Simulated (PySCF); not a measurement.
## Substituent effects on chemical shifts

Parent skeleton `[CH3:1][CH2:2][SiH:3]1[CH2:4][S:5][CH2:6]1`; one hydrogen on atom 3 is replaced by X. Hydrogens on one atom are averaged.

PySCF 2.14 calculation with NMR shieldings at PBE0/pcSseg-1/GIAO and geometry from GFN2-xTB; fast rotation and ring inversion assumed for equivalent nuclei, a single conformation, no relativistic terms, isolated molecule.

Shifts are taken against calculated references (same method and geometry level): ¹³C and ²⁹Si and ¹H against TMS; CS2 for ³³S.

Parent (X = H): C1 8.3, C2 13.0, Si3 9.1, C4/C6 19.0, S5 -37.0, H(C1) 1.03, H(C2) 1.10, H(C4)/H(C6) 2.49 ppm. Effects are Δδ = δ(X) − δ(H), positive for deshielding.

Known members:
```json
{"X": "iPr", "C1": "+0.8", "C2": "-1.8", "Si3": "+15.5", "C4/C6": "+1.1", "S5": "-24.4", "H(C1)": "+0.04", "H(C2)": "+0.04", "H(C4)/H(C6)": "-0.16"}
{"X": "PH2", "C1": "+1.1", "C2": "+2.5", "Si3": "+31.1", "C4/C6": "+6.7", "S5": "-18.9", "H(C1)": "-0.08", "H(C2)": "-0.02", "H(C4)/H(C6)": "+0.10"}
{"X": "OH", "C1": "-1.7", "C2": "+1.0", "Si3": "+7.7", "C4/C6": "+13.5", "S5": "-51.0", "H(C1)": "+0.04", "H(C2)": "-0.33", "H(C4)/H(C6)": "+0.23"}
{"X": "CHCl2", "C1": "+0.1", "C2": "-2.1", "Si3": "+6.9", "C4/C6": "+4.9", "S5": "-24.1", "H(C1)": "+0.18", "H(C2)": "+0.25", "H(C4)/H(C6)": "+0.13"}
{"X": "propynyl", "C1": "-0.4", "C2": "+1.2", "Si3": "-11.7", "C4/C6": "+5.2", "S5": "-17.2", "H(C1)": "+0.04", "H(C2)": "-0.13", "H(C4)/H(C6)": "+0.07"}
```

Four more derivatives gave (Δδ, ppm):
| compound | C1 | C2 | Si3 | C4/C6 | S5 | H(C1) | H(C2) | H(C4)/H(C6) |
| --- | --- | --- | --- | --- | --- | --- | --- | --- |
| 1 | +2.4 | +4.0 | -37.9 | +9.0 | -56.0 | +0.01 | -0.26 | -0.18 |
| 2 | -2.0 | +1.1 | +26.3 | +12.8 | -44.1 | +0.07 | -0.16 | +0.39 |
| 3 | -0.9 | -0.2 | +17.3 | +4.1 | -26.3 | -0.06 | -0.07 | -0.05 |
| 4 | -0.9 | -2.3 | +12.3 | +1.4 | -12.4 | +0.08 | +0.16 | -0.03 |

Problem. Their substituents are CH2F, CH2SiH3, COO-, F. Which is which?

Solution. 1: X = COO- (CC[Si]1(C(=O)[O-])CSC1); 2: X = F (CC[Si]1(F)CSC1); 3: X = CH2SiH3 (CC[Si]1(C[SiH3])CSC1); 4: X = CH2F (CC[Si]1(CF)CSC1).

Time and hardware: 10 timed runs behind this (PBE0/pcSseg-1 NMR shielding; inputs of 16 to 25 atoms) needed 42 s to 2.2 min of wall time each (median 60 s), on one thread of various AMD EPYC and Arm Neoverse processors. The hosts were shared with other jobs.
